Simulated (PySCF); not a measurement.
All of these have the formula C5H6F3P. Method used: TDDFT CAM-B3LYP/def2-SVPD, vertical, gas phase, core orbitals frozen in the response (PySCF). Geometries: GFN2-xTB; one conformer of each isolated species. Triplets are in the Tamm–Dancoff approximation. 'Strongest' means the level of largest summed f among the lowest 8 singlets; it needn't be the same kind of state in each.

Question: Rank by computed lowest singlet excitation energy, highest first.
A. `CCC1=C(C(F)(F)F)P1`
B. `CC#CP(C)C(F)(F)F`
C. `CC1=C(C(F)(F)F)P1C`
D. `C/C=C/P=C/C(F)(F)F`
E. `CC(C)=C=PC(F)(F)F`
F. `FC(F)(C1=CCPC1)F`

Answer: F (5.98 eV), B (5.43 eV), A (5.29 eV), C (5.12 eV), D (4.56 eV), E (4.22 eV).

```tsv
SMILES	S1 (eV)	strongest (eV)	f (strongest)	LUMO (eV)	gap (eV)	α (au)	S1 mainly
FC(F)(F)C1=CCPC1	5.98	6.99	0.19	0.45	9.23	81.8	H→L (93%)
CC#CP(C)C(F)(F)F	5.43	7.17	0.20	0.66	9.18	88.3	H→L (79%)
CCC1=C(C(F)(F)F)P1	5.29	7.44	0.21	0.20	8.76	85.5	H→L (85%)
CC1=C(C(F)(F)F)P1C	5.12	7.47	0.14	0.28	8.62	85.9	H→L (90%)
C/C=C/P=C/C(F)(F)F	4.56	4.83	0.46	-1.33	7.32	96.0	H-1→L (99%)
CC(C)=C=PC(F)(F)F	4.22	6.52	1.06	-0.68	8.14	94.3	H→L (97%)
```

H and L stand for HOMO and LUMO.

- `FC(F)(F)C1=CCPC1`: Löwdin shares by element: HOMO phosphorus 62%, carbon 17% or more, hydrogen 6% or more; LUMO carbon 63% or more, phosphorus 7% (atoms not listed hold the other 30%).
- `CC#CP(C)C(F)(F)F`: Löwdin shares by element: HOMO carbon 49% or more, phosphorus 35% (atoms not listed hold the other 16%); LUMO carbon 42% or more, phosphorus 26% (atoms not listed hold the other 31%).
- `CCC1=C(C(F)(F)F)P1`: Löwdin shares by element: HOMO phosphorus 44%, carbon 36% or more, hydrogen 13% or more; LUMO carbon 76% or more (atoms not listed hold the other 24%).
- `CC1=C(C(F)(F)F)P1C`: Löwdin shares by element: HOMO carbon 46% or more, phosphorus 45%; LUMO carbon 75% or more (atoms not listed hold the other 25%).
- `C/C=C/P=C/C(F)(F)F`: Löwdin shares by element: HOMO carbon 64% or more, phosphorus 16% (atoms not listed hold the other 20%); LUMO carbon 48% or more, phosphorus 37%.
- `CC(C)=C=PC(F)(F)F`: Löwdin shares by element: HOMO carbon 56% or more, phosphorus 23% (atoms not listed hold the other 21%); LUMO carbon 45% or more, phosphorus 40%.

Time and hardware: 6 timed runs behind this (TDDFT CAM-B3LYP/def2-SVPD; inputs of 15 atoms) needed 51 s to 2.5 min of wall time each (median 67 s), on one thread of Arm Neoverse V1 or Arm Neoverse V2 (where recorded). Some hosts were shared with other jobs.
